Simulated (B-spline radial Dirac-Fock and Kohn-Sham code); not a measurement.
# Binding energies of Ra⁸⁺

System: Ra⁸⁺, [Xe] 4f14 5d10 6s2; nuclear rms radius 5.7211 fm (A = 226).

Input of the calculation (task.json; shells as n, l, electrons):

```json
{"items": [{
  "Z": 88,
  "q": 8,
  "cfg": [[1, 0, 2], [2, 0, 2], [2, 1, 6], [3, 0, 2], [3, 1, 6], [3, 2, 10], [4, 0, 2], [4, 1, 6], [4, 2, 10], [4, 3, 14], [5, 0, 2], [5, 1, 6], [5, 2, 10], [6, 0, 2]],
  "A": 226,
  "rrms": 5.7211,
  "do": ["binding"]
}]}
```

Command: `python xray_run.py task.json out`

The computed values come from a radial B-spline solver: Dirac-Fock (average of configuration) total-energy differences with a finite nucleus, the Breit interaction including its frequency dependence, and self-energy and vacuum-polarisation corrections. The model has no electron correlation. Energies are counted from the vacuum level.

All terms are in eV, carry their sign (relaxation lowers the binding energy) and add up to the binding energy; ⟨r⟩ is the mean radius of the orbital in the initial state.

| subshell | −ε (Koopmans) | relaxation | Breit | QED | binding energy | ⟨r⟩ (bohr) |
| --- | --- | --- | --- | --- | --- | --- |
| K (1s) | 104746.5 | -96.77 | -411.15 | -218.73 | 104019.9 | 0.015 |
| L1 (2s) | 19489.7 | -56.51 | -49.77 | -35.15 | 19348.2 | 0.060 |
| L2 (2p1/2) | 18740.0 | -62.01 | -82.37 | -2.02 | 18593.6 | 0.049 |
| L3 (2p3/2) | 15660.7 | -56.76 | -45.50 | -4.34 | 15554.1 | 0.059 |
| M1 (3s) | 4986.3 | -30.21 | -9.61 | -8.26 | 4938.3 | 0.157 |
| M2 (3p1/2) | 4647.5 | -31.69 | -16.33 | -0.70 | 4598.8 | 0.148 |
| M3 (3p3/2) | 3938.7 | -28.80 | -8.36 | -1.13 | 3900.4 | 0.165 |
| M4 (3d3/2) | 3398.2 | -32.31 | -7.15 | 0.61 | 3359.3 | 0.143 |
| M5 (3d5/2) | 3252.4 | -31.33 | -4.66 | 0.23 | ? | 0.148 |
| N1 (4s) | 1339.4 | -11.72 | -2.11 | -2.14 | 1323.4 | 0.343 |
| N2 (4p1/2) | 1187.8 | -11.83 | -3.69 | -0.13 | 1172.2 | 0.343 |
| N3 (4p3/2) | 1005.0 | -10.31 | -1.61 | -0.24 | 992.8 | 0.377 |
| N4 (4d3/2) | 760.8 | -10.45 | -1.10 | 0.18 | 749.4 | 0.377 |
| N5 (4d5/2) | 726.5 | -9.99 | -0.53 | 0.10 | 716.1 | 0.387 |
| N6 (4f5/2) | 405.3 | -10.53 | 0.08 | 0.16 | 395.0 | 0.384 |
| N7 (4f7/2) | 396.9 | -10.29 | 0.33 | 0.13 | 387.1 | 0.389 |
| O1 (5s) | 366.8 | -2.67 | -0.43 | -0.48 | 363.2 | 0.736 |
| O2 (5p1/2) | 307.8 | -2.49 | -0.72 | 0.00 | 304.5 | 0.772 |
| O3 (5p3/2) | 267.5 | -1.98 | -0.26 | -0.03 | 265.2 | 0.847 |
| O4 (5d3/2) | 178.2 | -1.57 | -0.11 | 0.05 | 176.6 | 0.957 |
| O5 (5d5/2) | 172.3 | -1.43 | -0.01 | 0.03 | 170.9 | 0.985 |
| P1 (6s) | 124.8 | -0.30 | -0.10 | -0.12 | 124.3 | 1.547 |

Task: Which binding energy belongs in the row of M5 (3d5/2)?

Result: 3216.6 eV, the sum of the terms in that row (to rounding).

For the deepest level, K (1s), the Breit terms make up -0.395 % of the binding energy, QED -0.210 % and orbital relaxation -0.093 %.

Spin-orbit splittings: 2p 3039.6 eV, 3p 698.4 eV, 3d 142.7 eV, 4p 179.4 eV, 4d 33.30 eV, 4f 7.96 eV, 5p 39.35 eV, 5d 5.70 eV.

Going to the tabulated ground configuration of the next ion removes an electron from P1 (6s), computed at 124.3 eV. NIST lists 124 ± 2.2 eV as the ionisation energy of this species (theoretical), -0.32 eV from the computed value, within the stated uncertainty.
